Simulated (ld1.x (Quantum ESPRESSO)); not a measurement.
# Scattering properties, RRKJ potential for Ge

Ge (Z = 32), norm-conserving RRKJ (Kleinman–Bylander form), made with ld1.x (Quantum ESPRESSO) 7.5 (revPBE, scalar-relativistic). Core [Ar] 3d10, reference 4s1.5 4p2.5. Waves: 4s (bound): rc 1.80 bohr; 4p (bound): rc 1.70 bohr. Local part: all-electron potential smoothed inside 1.30 bohr (lloc = -1). Core correction: Bessel-smoothed model core, default radius (core density twice the valence density). rho0 = 0.02.

The phase is arctan(r·u′/u) with u = r·R(r), unwrapped; energies in Ry, scanned from -3 to 5 Ry. A pole is an energy at which the radial function vanishes at the test radius. The pseudo phase is shifted by a multiple of π to meet the all-electron one at the reference energy, and phase errors are pseudo minus all-electron; the curves can meet again beyond the range given. Levels narrower than the energy grid can be missing from the lists of poles.

Question: For each channel, where are the poles, and over which energies does the pseudopotential scatter like the atom?

Answer:

```json
{"channel": "s", "radius (bohr)": "1.95", "reference energy (Ry)": "-0.89", "poles, all-electron": "2.42", "poles, pseudo": "-1.00, 2.68", "unbroken range about the reference energy with phases within 0.05 rad": "above -1.0", "phase error 1 Ry above the reference energy (rad)": "+0.019"}
{"channel": "p", "radius (bohr)": "1.95", "reference energy (Ry)": "-0.31", "poles, all-electron": "4.01", "poles, pseudo": "3.13", "unbroken range about the reference energy with phases within 0.05 rad": "below 2.7", "phase error 1 Ry above the reference energy (rad)": "-0.018"}
```

Note: ghost state, extra bound levels that the all-electron valence spectrum of the same l lacks: s at -13.4 eV. A true bound ghost makes a file unfit for plane-wave use.

Phases in the s channel:

```csv
E (Ry),all-electron,pseudo
-3.00,1.106,4.237
-2.76,1.062,4.191
-2.52,1.006,4.133
-2.28,0.934,4.058
-2.04,0.837,3.958
-1.80,0.702,3.819
-1.56,0.511,3.625
-1.32,0.244,3.358
-1.08,-0.094,3.026
-0.84,-0.445,-0.444
-0.60,-0.736,-0.726
-0.36,-0.949,-0.933
-0.12,-1.099,-1.081
0.12,-1.207,-1.188
0.36,-1.287,-1.268
0.60,-1.348,-1.329
0.84,-1.396,-1.378
1.08,-1.435,-1.418
1.32,-1.468,-1.451
1.56,-1.496,-1.479
1.80,-1.520,-1.503
2.04,-1.542,-1.524
2.28,-1.561,-1.543
2.52,-1.578,-1.560
2.76,-1.594,-1.576
3.00,-1.610,-1.591
3.24,-1.624,-1.605
3.48,-1.638,-1.618
3.72,-1.652,-1.631
3.96,-1.665,-1.643
4.20,-1.679,-1.656
4.44,-1.693,-1.668
4.68,-1.707,-1.681
4.92,-1.722,-1.694
```

Time and hardware: the calculation behind this took 1.5 s on one thread (processor not recorded).
